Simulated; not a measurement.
The numbers below are computed, except where a source is named.
The astatine ion At2+, 83 electrons, occupied as [Hg] 6p3. Level of theory: Dirac Kohn-Sham, BLYP, spin-unpolarised, spherical densities, point nucleus; open shells are shared between the two j in proportion to 2j + 1; speed of light set to 1370.36 atomic units (10 times the physical value, a model run) (a radial shooting solver on a logarithmic mesh with Libxc functionals).

Spin-orbit splittings of the eigenvalues, e(l+1/2) - e(l-1/2), with zeta = 2 splitting/(2l+1) and mean radii in bohr:

| shell | occ. | splitting (eV) | zeta (eV) | <r> j=l-1/2 | <r> j=l+1/2 |
|---|---|---|---|---|---|
| 2p | 6 | 19.88 | 13.25 | 0.06299 | 0.06307 |
| 3p | 6 | 4.402 | 2.934 | 0.1779 | 0.1781 |
| 3d | 10 | 1.202 | 0.4809 | 0.1549 | 0.1549 |
| 4p | 6 | 1.081 | 0.7209 | 0.4077 | 0.4080 |
| 4d | 10 | 0.2640 | 0.1056 | 0.4092 | 0.4093 |
| 4f | 14 | 0.06920 | 0.01977 | 0.4096 | 0.4096 |
| 5p | 6 | 0.2204 | 0.1469 | 0.9326 | 0.9333 |
| 5d | 10 | 0.03967 | 0.01587 | 1.103 | 1.103 |
| 6p | 3 | 0.02846 | 0.01897 | 2.422 | 2.424 |

Cost: the run behind this took 0.24 s of wall time on one thread (processor not recorded).
